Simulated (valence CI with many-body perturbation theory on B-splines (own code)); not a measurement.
Lr21+: calculated level list

Level of theory: valence CI with perturbative core correlation (CI+MBPT): four valence electrons over a frozen Dirac-Fock core [Xe] 4f14 5d10, radial functions for each j: 8 s, 8 p, 9 d, 9 f, 6 g, 3 h, 2 i, with the one-electron correlation potential Σ1, the two-electron term Σ2, the three-electron term Σ3, Breit, model QED; selected CI, second order for the rest (own B-spline code, finite nucleus).

No measured levels were compared; by estimate terms of the open shell hold to a few per cent of their energy, and close levels can change places; configurations with another count of f electrons can be misplaced by thousands of cm⁻¹. Core correlation moves these levels by up to 16000 cm⁻¹, and in measured spectra 5 to 20 % of such shifts remained as error; rates that hang on mixing are uncertain with them.

Levels 1 to 45 of 67, with energies above the lowest level, (5f5/2^2 6s^2) J=4. "Leading %" is the weight of the configuration and term that name the level; weights of strongly mixed levels are sums over their largest components and can fall short. In the jj column 3d3/2^4 stands for four electrons in 3d with j = 3/2. Lifetimes count E1, E2, E3, M1 and M2 decay at the calculated energies, and are blank where another channel may lead or the interval is too uncertain; long ones can be off by a factor of two.

| No. | Configuration | Term | J | E (cm⁻¹) | Leading % | g | Leading jj | Lifetime |
| --- | --- | --- | --- | --- | --- | --- | --- | --- |
| 1 | 5f²6s² | ³H | 4 | 0.0 | 82 | 0.836 | 5f5/2^2 6s^2 (98 %) |  |
| 2 | 5f²6s² | ³F | 2 | 11487 | 74 | 0.758 | 5f5/2^2 6s^2 (94 %) | 927 s |
| 3 | 5f²6s² | ³H | 5 | 32073 | 99 | 1.031 | 5f5/2 5f7/2 6s^2 (99 %) | 1.38 ms |
| 4 | 5f²6s² | ¹G | 4 | 38899 | 44 | 1.071 | 5f5/2 5f7/2 6s^2 (98 %) | 3.89 ms |
| 5 | 5f²6s² | ³F | 3 | 39102 | 99 | 1.081 | 5f5/2 5f7/2 6s^2 (99 %) | 2.30 ms |
| 6 | 5f²6s² | ³P | 0 | 44303 | 81 |  | 5f5/2^2 6s^2 (91 %) | 1.29 s |
| 7 | 5f²6s² | ³H | 6 | 52369 | 64 | 1.106 | 5f5/2 5f7/2 6s^2 (72 %) | 8.23 ms |
| 8 | 5f²6s² | ³P | 2 | 56681 | 45 | 1.161 | 5f5/2 5f7/2 6s^2 (91 %) | 1.93 ms |
| 9 | 5f²6s² | ³P | 1 | 65130 | 99 | 1.499 | 5f5/2 5f7/2 6s^2 (99 %) | 4.49 ms |
| 10 | 5f²6s² | ³F | 4 | 74233 | 57 | 1.136 | 5f7/2^2 6s^2 (99 %) | 989 μs |
| 11 | 5f²6s² | ¹I | 6 | 77329 | 64 | 1.057 | 5f7/2^2 6s^2 (72 %) | 1.17 ms |
| 12 | 5f²6s² | ³P | 2 | 93370 | 52 | 1.241 | 5f7/2^2 6s^2 (96 %) | 923 μs |
| 13 | 5f³6s | ⁵I° | 4 | 111940 | 76 | 0.652 | 5f5/2^3 6s (88 %) | 4.42 μs |
| 14 | 5f³6s | ⁵I° | 5 | 121520 | 54 | 0.935 | 5f5/2^3 6s (79 %) | 3.57 μs |
| 15 | 5f²6s² | ¹S | 0 | 132790 | 81 |  | 5f7/2^2 6s^2 (91 %) | 329 μs |
| 16 | 5f³6s | ⁵F° | 1 | 134520 | 55 | 0.299 | 5f5/2^3 6s (85 %) | 382 ns |
| 17 | 5f³6s | ⁵F° | 2 | 138590 | 35 | 1.161 | 5f5/2^3 6s (84 %) | 493 ns |
| 18 | 5f³6s | ⁵I° | 6 | 143620 | 82 | 1.071 | 5f5/2^2 5f7/2 6s (88 %) | 10.2 μs |
| 19 | 5f³6s | ⁵G° | 2 | 146390 | 65 | 0.519 | 5f5/2^3 6s (81 %) | 20.5 μs |
| 20 | 5f³6s | ⁵I° | 5 | 149000 | 39 | 0.968 | 5f5/2^2 5f7/2 6s (76 %) | 1.90 μs |
| 21 | 5f³6s | ⁵G° | 3 | 151560 | 35 | 1.069 | 5f5/2^3 6s (69 %) | 1.43 μs |
| 22 | 5f³6s | ³G° | 4 | 157090 | 32 | 0.986 | 5f5/2^2 5f7/2 6s (89 %) | 1.24 μs |
| 23 | 5f³6s | ⁵S° | 2 | 158190 | 38 | 1.438 | 5f5/2^2 5f7/2 6s (92 %) | 914 ns |
| 24 | 5f³6s | ⁵I° | 7 | 158950 | 71 | 1.136 | 5f5/2^2 5f7/2 6s (61 %) | 11.3 μs |
| 25 | 5f6s²6p | ³G | 3 | 159310 | 72 | 0.826 | 5f5/2 6s^2 6p1/2 (99 %) | 139 μs |
| 26 | 5f³6s | ⁵F° | 3 | 159420 | 48 | 1.082 | 5f5/2^2 5f7/2 6s (92 %) | 1.55 μs |
| 27 | 5f³6s | ³I° | 5 | 161910 | 44 | 1.060 | 5f5/2^2 5f7/2 6s (98 %) | 1.29 μs |
| 28 | 5f³6s | ⁵F° | 4 | 167930 | 51 | 1.181 | 5f5/2^2 5f7/2 6s (77 %) | 1.06 μs |
| 29 | 5f³6s | ³K° | 6 | 168940 | 54 | 0.944 | 5f5/2^2 5f7/2 6s (94 %) | 2.22 μs |
| 30 | 5f³6s | ⁵F° | 1 | 169040 | 27 | 1.040 | 5f5/2^2 5f7/2 6s (86 %) | 328 ns |
| 31 | 5f³6s | ³F° | 2 | 170530 | 26 | 1.132 | 5f5/2^2 5f7/2 6s (78 %) | 374 ns |
| 32 | 5f³6s | ⁵I° | 8 | 170590 | 49 | 1.169 | 5f5/2^2 5f7/2 6s (60 %) | 23.3 ms |
| 33 | 5f6s²6p | ³F | 2 | 170600 | 48 | 0.874 | 5f5/2 6s^2 6p1/2 (98 %) | 143 μs |
| 34 | 5f³6s | ⁵G° | 4 | 171600 | 58 | 1.076 | 5f5/2^2 5f7/2 6s (85 %) | 1.56 μs |
| 35 | 5f³6s | ³G° | 3 | 172920 | 52 | 0.987 | 5f5/2^2 5f7/2 6s (84 %) | 728 ns |
| 36 | 5f³6s | ⁵D° | 0 | 176470 | 66 |  | 5f5/2^2 5f7/2 6s (99 %) | 6.34 μs |
| 37 | 5f³6s | ³D° | 3 | 177210 | 24 | 1.115 | 5f5/2^2 5f7/2 6s (81 %) | 597 ns |
| 38 | 5f³6s | ⁵G° | 5 | 179610 | 33 | 1.200 | 5f5/2^2 5f7/2 6s (61 %) | 431 ns |
| 39 | 5f³6s | ³L° | 7 | 180530 | 45 | 0.973 | 5f5/2^2 5f7/2 6s (87 %) | 17.1 μs |
| 40 | 5f³6s | ³H° | 6 | 180550 | 38 | 1.166 | 5f5/2^2 5f7/2 6s (73 %) | 318 ns |
| 41 | 5f³6s | ⁵D° | 2 | 180600 | 45 | 1.142 | 5f5/2^2 5f7/2 6s (97 %) | 511 ns |
| 42 | 5f³6s | ⁵D° | 1 | 181700 | 45 | 1.318 | 5f5/2^2 5f7/2 6s (96 %) | 431 ns |
| 43 | 5f³6s | ³G° | 3 | 186950 | 52 | 1.010 | 5f5/2^2 5f7/2 6s (92 %) | 589 ns |
| 44 | 5f³6s | ¹K° | 7 | 187200 | 35 | 1.058 | 5f5/2 5f7/2^2 6s (51 %) | 783 ns |
| 45 | 5f³6s | ³I° | 5 | 188360 | 47 | 0.994 | 5f5/2^2 5f7/2 6s (77 %) | 363 ns |

Where two levels of one J and parity lie close, their mixing, g and order are uncertain.

The ionisation energy to 5f6s² ²F°5/2 of the next ion comes out as 469.29 eV (NIST: 487 ± 25 eV (theoretical)). All 67 levels together are meant to be complete up to 214270 cm⁻¹.

The calculation behind this needed 7.6 min (wall time) on one thread of Arm Neoverse V1. The host was shared with other jobs, which can slow a run.
